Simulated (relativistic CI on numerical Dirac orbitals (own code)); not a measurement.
Energy levels of Ra³³⁺

These numbers are calculated, not measured: Dirac-Coulomb-Breit CI, orbitals from a KLI potential per configuration, QED by a radiative potential, unscaled Slater integrals (own radial code, finite nucleus).

Configuration list (outside the closed core [Ar] 3d10): 4s2 4p6 4d10 4f9, 4s2 4p6 4d9 4f10, 4s2 4p6 4d10 4f7 5s2, 4s2 4p5 4d10 4f10, 4s 4p6 4d10 4f10, 4p6 4d10 4f11, 4p6 4d10 4f10 5s. Levels of other configurations are missing.

The lowest level is 4s2 4p6 4d10 4f9 6H°_15/2, with 53 % of that term; Hund's rules for 4s2 4p6 4d10 4f9 give 6H° with J = 15/2, in agreement.

```tsv
No.	Configuration	Term	J	E (cm⁻¹)	%	Landé g	jj configuration (%)
1	4s2 4p6 4d10 4f9	6H°	15/2	0.0	53	1.243	4f7/2^3 (79)
2	4s2 4p6 4d10 4f9	4F°	9/2	28908.7	42	1.249	4f7/2^3 (85)
3	4s2 4p6 4d10 4f9	4G°	11/2	34646.3	39	1.264	4f7/2^3 (75)
4	4s2 4p6 4d10 4f9	4D°	3/2	54078.2	30	1.189	4f7/2^3 (89)
5	4s2 4p6 4d10 4f9	6H°	13/2	56414.0	73	1.229	4f5/2^5 4f7/2^4 (83)
6	4s2 4p6 4d10 4f9	6F°	11/2	74515.8	42	1.301	4f5/2^5 4f7/2^4 (79)
7	4s2 4p6 4d10 4f9	6H°	15/2	76891.9	30	1.099	4f5/2^5 4f7/2^4 (73)
8	4s2 4p6 4d10 4f9	6F°	7/2	78802.6	38	1.261	4f5/2^5 4f7/2^4 (47)
9	4s2 4p6 4d10 4f9	2D°	5/2	79051.1	22	1.001	4f7/2^3 (66)
10	4s2 4p6 4d10 4f9	6H°	9/2	81420.8	31	1.172	4f5/2^5 4f7/2^4 (80)
11	4s2 4p6 4d10 4f9	4G°	7/2	82950.0	31	1.026	4f5/2^5 4f7/2^4 (76)
12	4s2 4p6 4d10 4f9	4D°	1/2	97892.8	47	-0.012	4f5/2^5 4f7/2^4 (89)
13	4s2 4p6 4d10 4f9	4K°	17/2	98864.1	47	1.103	4f5/2^5 4f7/2^4 (99)
14	4s2 4p6 4d10 4f9	6F°	5/2	98867.6	43	1.219	4f5/2^5 4f7/2^4 (78)
15	4s2 4p6 4d10 4f9	4M°	21/2	101795.3	67	1.103	4f5/2^5 4f7/2^4 (92)
16	4s2 4p6 4d10 4f9	4L°	19/2	104650.7	52	1.101	4f5/2^5 4f7/2^4 (95)
17	4s2 4p6 4d10 4f9	4H°	13/2	117093.8	27	1.073	4f5/2^5 4f7/2^4 (86)
18	4s2 4p6 4d10 4f9	4P°	5/2	117537.0	27	1.122	4f5/2^5 4f7/2^4 (66)
19	4s2 4p6 4d10 4f9	2H°	11/2	122851.9	24	1.058	4f5/2^5 4f7/2^4 (68)
20	4s2 4p6 4d10 4f9	2H°	9/2	123906.2	23	1.051	4f5/2^5 4f7/2^4 (67)
21	4s2 4p6 4d10 4f9	4P°	3/2	128391.7	32	1.464	4f5/2^5 4f7/2^4 (77)
22	4s2 4p6 4d10 4f9	6H°	11/2	130801.6	42	1.173	4f5/2^4 4f7/2^5 (69)
23	4s2 4p6 4d10 4f9	4D°	7/2	130899.1	30	1.333	4f5/2^5 4f7/2^4 (53)
24	4s2 4p6 4d10 4f9	2K°	15/2	134026.5	31	1.049	4f5/2^5 4f7/2^4 (87)
25	4s2 4p6 4d10 4f9	2H°	9/2	138433.6	32	0.955	4f5/2^5 4f7/2^4 (83)
26	4s2 4p6 4d10 4f9	4F°	9/2	142266.8	32	1.249	4f5/2^4 4f7/2^5 (75)
27	4s2 4p6 4d10 4f9	4G°	7/2	144391.2	35	0.995	4f5/2^5 4f7/2^4 (79)
28	4s2 4p6 4d10 4f9	4F°	3/2	144420.6	50	0.682	4f5/2^5 4f7/2^4 (77)
29	4s2 4p6 4d10 4f9	4F°	5/2	146977.8	30	0.894	4f5/2^5 4f7/2^4 (84)
30	4s2 4p6 4d10 4f9	4H°	11/2	152525.6	31	1.125	4f5/2^5 4f7/2^4 (62)
31	4s2 4p6 4d10 4f9	2I°	13/2	155515.3	36	1.043	4f5/2^5 4f7/2^4 (70)
32	4s2 4p6 4d10 4f9	4I°	15/2	155632.0	31	1.048	4f5/2^4 4f7/2^5 (87)
33	4s2 4p6 4d10 4f9	4D°	5/2	161313.3	24	1.173	4f5/2^4 4f7/2^5 (74)
34	4s2 4p6 4d10 4f9	4M°	17/2	161813.8	33	1.037	4f5/2^4 4f7/2^5 (54)
35	4s2 4p6 4d10 4f9	2F°	7/2	162035.2	41	1.158	4f5/2^4 4f7/2^5 (69)
36	4s2 4p6 4d10 4f9	6F°	3/2	163439.4	37	1.151	4f5/2^4 4f7/2^5 (63)
37	4s2 4p6 4d10 4f9	4H°	13/2	166551.6	34	1.120	4f5/2^4 4f7/2^5 (52)
38	4s2 4p6 4d10 4f9	4K°	17/2	169082.6	34	1.076	4f5/2^4 4f7/2^5 (86)
39	4s2 4p6 4d10 4f9	4M°	19/2	169421.4	68	1.072	4f5/2^4 4f7/2^5 (95)
40	4s2 4p6 4d10 4f9	4I°	11/2	174753.0	23	1.076	4f5/2^4 4f7/2^5 (54)
41	4s2 4p6 4d10 4f9	6P°	5/2	177270.5	31	1.141	4f5/2^4 4f7/2^5 (64)
42	4s2 4p6 4d10 4f9	4P°	1/2	177663.6	65	1.597	4f5/2^4 4f7/2^5 (81)
43	4s2 4p6 4d10 4f9	6P°	7/2	177806.2	37	1.384	4f5/2^4 4f7/2^5 (69)
44	4s2 4p6 4d10 4f9	4G°	9/2	177834.1	27	1.030	4f5/2^5 4f7/2^4 (52)
45	4s2 4p6 4d10 4f9	4I°	13/2	181399.3	29	1.022	4f5/2^5 4f7/2^4 (59)
46	4s2 4p6 4d10 4f9	4K°	15/2	183858.8	43	1.068	4f5/2^4 4f7/2^5 (72)
47	4s2 4p6 4d10 4f9	2G°	7/2	185059.5	31	0.971	4f5/2^5 4f7/2^4 (47)
48	4s2 4p6 4d10 4f9	4I°	13/2	188466.7	38	1.016	4f5/2^4 4f7/2^5 (82)
49	4s2 4p6 4d10 4f9	2O°	21/2	190177.8	38	1.035	4f5/2^4 4f7/2^5 (90)
50	4s2 4p6 4d10 4f9	4I°	9/2	190472.3	28	0.972	4f5/2^5 4f7/2^4 (51)
51	4s2 4p6 4d10 4f9	2M°	19/2	192046.4	43	1.043	4f5/2^4 4f7/2^5 (96)
52	4s2 4p6 4d10 4f9	2I°	11/2	194538.4	28	1.082	4f5/2^4 4f7/2^5 (46)
53	4s2 4p6 4d10 4f9	6P°	3/2	196206.4	41	1.468	4f5/2^4 4f7/2^5 (89)
54	4s2 4p6 4d10 4f9	4I°	15/2	199897.0	35	1.056	4f5/2^4 4f7/2^5 (68)
55	4s2 4p6 4d10 4f9	4F°	7/2	200524.3	38	1.030	4f5/2^4 4f7/2^5 (69)
56	4s2 4p6 4d10 4f9	4F°	9/2	202148.4	40	1.098	4f5/2^4 4f7/2^5 (73)
57	4s2 4p6 4d10 4f9	4K°	11/2	202463.3	38	0.948	4f5/2^4 4f7/2^5 (78)
58	4s2 4p6 4d10 4f9	4G°	5/2	202694.9	49	0.856	4f5/2^4 4f7/2^5 (81)
59	4s2 4p6 4d10 4f9	4F°	7/2	203831.1	31	1.127	4f5/2^5 4f7/2^4 (44)
60	4s2 4p6 4d10 4f9	4G°	9/2	205906.9	50	1.048	4f5/2^4 4f7/2^5 (64)
61	4s2 4p6 4d10 4f9	4P°	5/2	206994.3	26	1.155	4f5/2^5 4f7/2^4 (49)
62	4s2 4p6 4d10 4f9	2L°	17/2	210895.9	54	1.030	4f5/2^4 4f7/2^5 (82)
63	4s2 4p6 4d10 4f9	4K°	15/2	211629.9	40	1.036	4f5/2^4 4f7/2^5 (48)
64	4s2 4p6 4d10 4f9	4G°	11/2	211753.1	28	1.077	4f5/2^4 4f7/2^5 (56)
65	4s2 4p6 4d10 4f9	4P°	3/2	213705.0	35	1.359	4f5/2^5 4f7/2^4 (81)
66	4s2 4p6 4d10 4f9	2O°	23/2	213729.6	100	1.039	4f5/2^4 4f7/2^5 (100)
67	4s2 4p6 4d10 4f9	4F°	5/2	215278.7	29	1.084	4f5/2^5 4f7/2^4 (55)
68	4s2 4p6 4d10 4f9	2H°	11/2	219556.9	39	1.062	4f5/2^4 4f7/2^5 (51)
69	4s2 4p6 4d10 4f9	4H°	13/2	222241.4	49	1.123	4f5/2^4 4f7/2^5 (63)
70	4s2 4p6 4d10 4f9	4I°	15/2	222663.3	23	1.035	4f5/2^4 4f7/2^5 (69)
```

Energies count from the lowest computed level; ° marks odd parity. Filled j subshells are mostly left out of the jj labels.

The mean weight of the leading LS term, summed over parents, in these 70 levels is 38 %, and that of the leading jj configuration (from the same eigenvectors) 72 %, so jj coupling describes them better and the LS labels are nominal.

At this charge energies of transitions that change n are usually good to better than 1 %, and those within a shell (Δn = 0) to a few per cent. Terms inside the open d or f shell come out 10 to 20 % too wide with unscaled integrals.

LS names give the leading component of a level, which can be under half, so a name can repeat, a term be missing and a line seem to break the LS rules.

Cost: the run behind this took 2.3 s of wall time on one thread (processor not recorded).
